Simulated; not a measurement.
Consider the substitution at a C–Ge bond: `C[C](=N)[GeH2][OH]` + NH₃ → `CC(=N)N` + `[OH][GeH3]`.

Program: an electronic-structure code. Geometries: PBE0-D4/def2-TZVP. ΔE: electronic, gas phase. CCSD(T)/CBS is the MP2 limit (def2-TZVPP, def2-QZVPP) plus CCSD(T) − MP2 in def2-TZVPP, frozen cores. This one scheme is used for every species. Functionals use def2-TZVPP. B3LYP here is the variant with VWN-RPA as its local correlation; programs differ in this. For Ge outer-core shells are correlated without core-valence functions, which leaves a few kJ/mol of doubt a bond. Scalar relativity is left out up to krypton. Each species was taken in one conformer, which may not be the lowest.

`C[C](=N)[GeH2][OH]`:

```xyz
12

C     0.851   -1.518   -0.762
C     0.676   -0.183   -0.115
N     1.678    0.540    0.154
Ge   -1.145    0.447    0.326
O    -0.773    1.969    1.183
H     0.313   -1.559   -1.715
H     1.910   -1.715   -0.936
H     0.434   -2.309   -0.129
H     1.394    1.418    0.595
H    -1.904   -0.504    1.273
H    -2.011    0.756   -0.913
H    -1.423    2.659    1.039
```

NH₃:

Cartesian coordinates in Å:
```
N -0.153 0.072 0.226
H -0.718 -0.380 -0.484
H 0.278 0.879 -0.207
H 0.592 -0.571 0.465
```

`CC(=N)N`:

```xyz
10

C     0.476    1.035   -0.517
C    -0.165   -0.280   -0.193
N    -0.759   -0.934   -1.108
N     0.008   -0.684    1.112
H     0.333    1.252   -1.572
H     0.033    1.840    0.078
H     1.546    1.007   -0.293
H    -1.144   -1.809   -0.753
H    -0.564   -1.440    1.448
H     0.237    0.013    1.799
```

`[OH][GeH3]`:

```xyz
6

O     0.452    1.122   -0.648
Ge   -0.001   -0.426    0.113
H    -0.123    1.844   -0.387
H     1.023   -1.427   -0.428
H    -1.436   -0.811   -0.296
H     0.085   -0.302    1.646
```

```csv
level,ΔE (kcal/mol)
r2SCAN-D4,-2.6
ωB97X-V,-2.6
ωB97M-V,-1.6
PBE,-2.6
r2SCAN,-2.9
B3LYP,-3.1
MP2/def2-QZVPP,0.7
MP2/CBS(def2),1.0
```

**Question.** What does CCSD(T)/CBS give? (An estimate is asked.)

**Answer.** The calculation gave: +1.1 kcal/mol. The listed levels differ from it by -3.7, -3.7, -2.7, -3.7, -4.0, -4.2, -0.4, -0.1 kcal/mol.

Largest T1 diagnostic among the species: 0.012.

The D4 term adds +1.4 kcal/mol with B3LYP and +0.8 kcal/mol with PBE0; it sums over pairs of atoms, weighted by their polarisabilities, and B3LYP, whose exchange is more repulsive, gets the larger term. From PBE to PBE0 (25 % exact exchange), in def2-TZVPP and without D4, ΔE moves by −0.8 kcal/mol. In def2-TZVPP, CCSD(T) changes the Hartree–Fock value by +6.1 kcal/mol (the triples alone add +0.7 kcal/mol) and MP2 changes it by +6.0 kcal/mol.

CCSD(T)/CBS has its own doubt, a few kJ/mol and more with outer-core shells, so smaller differences from it don't rank the levels.

Wall-clock times of runs on species here (4 to 12 atoms): B97M-V/def2-TZVPP single point (3 runs), 1.1 to 11 s each; r2SCAN-D4/def2-TZVPP single point (4 runs), 0.75 to 6.5 s each; wB97M-V/def2-TZVPP single point (4 runs), 1.3 to 14 s each; PBE0-D4/def2-TZVP vibrational analysis (3 runs), 7.5 s to 2.1 min each; CCSD(T)/def2-QZVPP single point (2 runs), 10 to 29 s each; CCSD(T)/def2-TZVPP single point (4 runs), 1.6 s to 6.6 min each. They ran on 2 to 4 threads of various AMD EPYC, Arm Neoverse and Intel Xeon processors. The hosts were shared with other jobs. The program was a development build.
